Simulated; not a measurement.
Values are calculated unless marked as measured or tabulated.
Species: the americium ion Am71+. Configuration: [Ar] 3d6. Code: a radial shooting solver on a logarithmic mesh with Libxc functionals. Model: Dirac Kohn-Sham, PBE, spin-unpolarised, spherical densities, finite nucleus; open shells fill j = l - 1/2 first; Fermi nuclear charge, rms radius 5.9048 fm.

Radial electron density D(r) = 4 pi r^2 rho(r):

r (bohr)  D(r) (e/bohr)
0.001198          33.90
0.001511          44.74
0.001905          58.09
0.002403          73.92
0.003055          92.38
0.003852          111.0
0.004858          128.4
0.006127          141.8
0.007726          148.5
0.009744          146.8
0.01229           138.6
0.01562           129.7
0.0197            129.8
0.02484           143.6
0.03133           164.9
0.03951           175.5
0.04983           160.1
0.06284           128.4
0.07989           111.2
0.1007            120.1
0.1271            120.7
0.1602            85.13
0.2021            36.57
0.2548            8.578
0.3214           0.9634
0.4086          0.03843
0.5152        0.0005379

D(r) has 3 maxima, at r = 0.00830, 0.0392, 0.115 bohr, and minima at 0.0176, 0.0805 bohr, inside which lie 2.11, 11.18 electrons.

The run behind this took 0.06 s of wall time on one thread (processor not recorded).
